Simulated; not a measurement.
Reactions of `[OH][SnH]([OH])[Br]`.

Gas-phase electronic energies from the program, PBE0-D4/def2-TZVP geometries. CBS: MP2 limit from def2 TZ/QZ plus the TZ coupled-cluster correction, frozen cores. This one scheme is used for every species. Functionals use def2-TZVPP. Elements past krypton have def2 core potentials. For Br, Cd, I, Mg, Sn outer-core shells are correlated without core-valence functions, which leaves a few kJ/mol of doubt a bond. Scalar relativity is left out up to krypton. One conformer a species, not always the lowest. Close contacts that the SMILES don't draw, and that count in the energies: Cl···B 2.13 Å in `BC(Cl)CC`; O···B 1.67 Å in `BC(O)CC`.

```json
{"reaction": "`[OH][SnH]([OH])[Br]` + `[CH3][Cd][OH]` → `[CH3][SnH]([OH])[Br]` + `[OH][Cd][OH]`", "CCSD(T)/CBS(def2) (kJ/mol)": "?"}
{"reaction": "`[OH][SnH]([OH])[Br]` + `[SnH4]` → `[OH][SnH2][OH]` + `[Br][SnH3]`", "CCSD(T)/CBS(def2) (kJ/mol)": "?"}
{"reaction": "`[OH][SnH]([OH])[Br]` + `C[SiH2][SiH2]Cl` → `[CH3][SnH]([OH])[Br]` + `O[SiH2][SiH2]Cl`", "CCSD(T)/CBS(def2) (kJ/mol)": "-49"}
{"reaction": "`[OH][SnH]([OH])[Br]` + `BC(Cl)CC` → `[OH][SnH]([Cl])[Br]` + `BC(O)CC`", "CCSD(T)/CBS(def2) (kJ/mol)": "-27"}
{"reaction": "`[OH][SnH]([OH])[Br]` + `[Br][Mg][Br]` → `[OH][SnH]([Br])[Br]` + `[OH][Mg][Br]`", "CCSD(T)/CBS(def2) (kJ/mol)": "8"}
{"reaction": "`[OH][SnH]([OH])[Br]` + `[NH2][Cd][OH]` → `[OH][SnH]([OH])[OH]` + `[NH2][Cd][Br]`", "CCSD(T)/CBS(def2) (kJ/mol)": "-61"}
{"reaction": "`[OH][SnH]([OH])[Br]` + `[SiH3]O[SiH2][SiH3]` → `[OH][SnH2][Br]` + `O[SiH2]O[SiH2][SiH3]`", "CCSD(T)/CBS(def2) (kJ/mol)": "-80"}
{"reaction": "`[OH][SnH]([OH])[Br]` + `C[SiH2]C(F)Br` → `[OH][SnH]([Br])[Br]` + `C[SiH2]C(O)F`", "CCSD(T)/CBS(def2) (kJ/mol)": "-69"}
{"reaction": "`[OH][SnH]([OH])[Br]` + `[AlH2][I]` → `[OH][SnH2][Br]` + `[OH][AlH][I]`", "CCSD(T)/CBS(def2) (kJ/mol)": "-111"}
{"reaction": "`[OH][SnH]([OH])[Br]` + `C=C(C)OC` → `[CH3][SnH]([OH])[OH]` + `C=C(Br)OC`", "CCSD(T)/CBS(def2) (kJ/mol)": "?"}
```

Question: Fill in the missing values. (Best estimate.)

Answer: the program gave: `[OH][SnH]([OH])[Br]` + `[CH3][Cd][OH]` → `[CH3][SnH]([OH])[Br]` + `[OH][Cd][OH]`: +18.0 kJ/mol; `[OH][SnH]([OH])[Br]` + `[SnH4]` → `[OH][SnH2][OH]` + `[Br][SnH3]`: +6.5 kJ/mol; `[OH][SnH]([OH])[Br]` + `C=C(C)OC` → `[CH3][SnH]([OH])[OH]` + `C=C(Br)OC`: +155.6 kJ/mol.

Largest T1 diagnostic: 0.017, for `[OH][Cd][OH]`.

Wall times of runs on species here (3 to 14 atoms): PBE0-D4/def2-TZVPP single point (28 runs), 0.5 to 8.5 s each on 2 to 4 threads; PBE0-D4/def2-TZVP relaxation (28 runs), 2.6 s to 3.1 min each on 2 to 4 threads, plus one NVIDIA H100 GPU for 2 of the runs; CCSD(T)/def2-TZVPP single point (28 runs), 1.6 s to 4.6 min each on 2 to 4 threads, plus one NVIDIA H100 GPU for 4 of the runs; PBE0-D4/def2-TZVP vibrational analysis (22 runs), 4.3 s to 7.8 min each on 2 to 4 threads, plus one NVIDIA H100 GPU for one of the runs. They ran on various AMD EPYC, Arm Neoverse and Intel Xeon processors (where recorded). Some hosts and some GPUs were shared with other jobs. The program was a development build.
